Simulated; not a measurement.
Intended: C2H3O2 (SMILES CC([O])=O), doublet, geometry from GFN2-xTB, B3LYP/6-311G** run with an electronic-structure code.

Input for the program:
Input:
```yaml
crystal:
  periodic: [false, false, false]
  atoms:
    - {symbol: C, position_ang: [-0.24174372, 0.21438932, 0.00455158]}
    - {symbol: O, position_ang: [0.23038029, 1.31548410, 0.01249130]}
    - {symbol: O, position_ang: [-1.27974546, -0.38217417, 0.00729602]}
    - {symbol: C, position_ang: [1.02387385, -0.90543389, -0.01924901]}
    - {symbol: H, position_ang: [1.94922038, -0.34541071, -0.02138327]}
    - {symbol: H, position_ang: [0.88457216, -1.49737251, 0.87617804]}
    - {symbol: H, position_ang: [0.86834805, -1.47742881, -0.92490868]}
basis:
  gaussian:
    orbitals: 6-311G__.json
hamiltonian:
  xc: b3lyp
total_charge: 1
magnetization: {spin_polarized: true, initial_magnetization: 1}
```
The basis file holds 6-311G** in the JSON format of the Basis Set Exchange.

Output, abridged:

```
Error: a molecule whose nuclei and cores have a total charge of 31 cannot have a net charge of 1 together with 1 unpaired electrons
```

**Question.** What went wrong, and how is it mended?

**Answer.** The charge was typed as 1. The program stops before any SCF cycle: `Error: a molecule whose nuclei and cores have a total charge of 31 cannot have a net charge of 1 together with 1 unpaired electrons`. Mend: total_charge 0.
```diff
   xc: b3lyp
-total_charge: 1
 magnetization: {spin_polarized: true, initial_magnetization: 1}
```
The mended run converges to -228.46829 Eh.
